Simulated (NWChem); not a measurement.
```json
[
 {"": "A", "SMILES": "C(NCC)C", "formula": "C4H11N", "geometry optimised at": "PBE0/def2-SVP"},
 {"": "B", "SMILES": "C#CC(=C)Cl", "formula": "C4H3Cl", "geometry optimised at": "B3LYP/6-31G* (spherical d)"},
 {"": "C", "SMILES": "N[Si]F", "formula": "SiNH2F, singlet", "geometry optimised at": "PBE0/def2-SVP"},
 {"": "D", "SMILES": "ClC1(Cl)CC1", "formula": "C3H4Cl2", "geometry optimised at": "PBE0/def2-SVP"}
]
```

Q: Rank by solvation free energy in water, lowest first, as NWChem gives it at M06-2X/def2-SVP with SMD on gas-phase geometries. Flexible species stand in one conformer each, which need not be the lowest.

A: C (-2.9 kcal/mol), A (-2.1 kcal/mol), D (-1.1 kcal/mol), B (0.1 kcal/mol)
